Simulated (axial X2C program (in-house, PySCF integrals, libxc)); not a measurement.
## FrS: cheaper levels and CCSD(T), with spin–orbit coupling

Computed with an axial X2C code built on PySCF integrals. Two-component (2c) means X2C with spin–orbit coupling and atomic mean-field two-electron Coulomb and Gaunt terms. Basis: Fr dyall-cv3z [16s18p12d6f1g], S dyall-av3z [9s8p3d2f] (cores contracted in-house); Gaussian nuclei, density fitting, unrestricted open shells. Masses: Fr 223.020 u, S 31.972 u.

State: Ω = 3/2 (⟨Sz⟩ = 0.50, ⟨Lz⟩ = 1.00 at HF); fragments Fr + S.

| level | Re (Å) | ωe (cm⁻¹) | De (eV) |
| --- | --- | --- | --- |
| PBE0 | 3.105 | 189.4 | 2.61 |
| HF | 3.226 | 176.0 | 1.50 |
| MP2 | 3.138 | 187.3 | 2.51 |
| CCSD | 3.158 | 184.6 | 2.44 |
| BLYP | 3.168 | 174.4 | 2.52 |

Correlated methods: 15 electrons correlated (number of frozen shells: Fr 5 s, 4 p, 3 d, 1 f; S 2 s, 1 p), 295 virtual spin orbitals or spinors in MP2, 90 natural virtuals in coupled cluster.

CCSD(T), same Hamiltonian and basis:

Re = 3.153 Å, ωe = 185.1 cm⁻¹, De = 2.48 eV; T1 = 0.007 (Lee–Taylor normalisation).

(1) Give the differences from CCSD(T) in the columns below.

One determinant describes the state; a PBE0 search over occupations chose it and may have missed a lower one. Dissociation energies refer to the lowest single-determinant-based atoms at the same level and basis. Density functionals use the spin component along the axis (collinear). CCSD and (T) use frozen natural virtuals with an MP2 correction for the truncation; (T) itself is uncorrected, so its De runs slightly low. In 2c an atomic determinant is not the ground J level, so De misses part of the atomic spin–orbit lowering. This holds for PBE0, BLYP. PBE0 can misorder states that lie within some tenths of an eV, so this need not be the ground state of the molecule. The nearest other 2c determinant of the search, Ω = 1/2, lies 0.05 eV up at the distance of the search. The functionals have no current-density term, which raises determinants with orbital currents, atoms included. At some level and bond length an empty orbital lies below a filled one.

Answers

(1) 

```json
{"level": "PBE0", "ΔRe (Å)": "-0.048", "Δωe (cm⁻¹)": "4.3", "ΔDe (eV)": "0.13"}
{"level": "HF", "ΔRe (Å)": "0.073", "Δωe (cm⁻¹)": "-9.1", "ΔDe (eV)": "-0.98"}
{"level": "MP2", "ΔRe (Å)": "-0.015", "Δωe (cm⁻¹)": "2.2", "ΔDe (eV)": "0.03"}
{"level": "CCSD", "ΔRe (Å)": "0.005", "Δωe (cm⁻¹)": "-0.5", "ΔDe (eV)": "-0.04"}
{"level": "BLYP", "ΔRe (Å)": "0.015", "Δωe (cm⁻¹)": "-10.7", "ΔDe (eV)": "0.04"}
```

Timing: 5 timed runs behind this (inputs of 2 atoms) needed 7.6 to 66 s of wall time each (median 24 s), on one thread of Arm Neoverse V1. The hosts were shared with other jobs.
